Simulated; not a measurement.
Sm4+, 58 electrons, occupied as [Xe] 4f3 6p1 (not the ground configuration). Method: Dirac Kohn-Sham, XLYP, spin-unpolarised, spherical densities, finite nucleus; open shells fill j = l - 1/2 first; Fermi nuclear charge, rms radius 5.0819 fm; computed with a radial shooting solver on a logarithmic mesh with Libxc functionals.

Spin-orbit splittings of the eigenvalues, e(l+1/2) - e(l-1/2), with zeta = 2 splitting/(2l+1) and mean radii in bohr:

shell  occ.  splitting (eV)  zeta (eV)  <r> j=l-1/2  <r> j=l+1/2
2p        6           602.9      402.0      0.08073      0.08736
3p        6           122.0      81.34       0.2443       0.2570
3d       10           26.47      10.59       0.2287       0.2327
4p        6           27.37      18.24       0.5885       0.6164
4d       10           4.983      1.993       0.6525       0.6621
4f        3          0.7130     0.2037       0.8011       0.8074
5p        6           4.747      3.165        1.430        1.498
6p        1           1.067     0.7115        3.152        3.264

The calculation behind this took 0.11 s of wall time on one thread (processor not recorded).
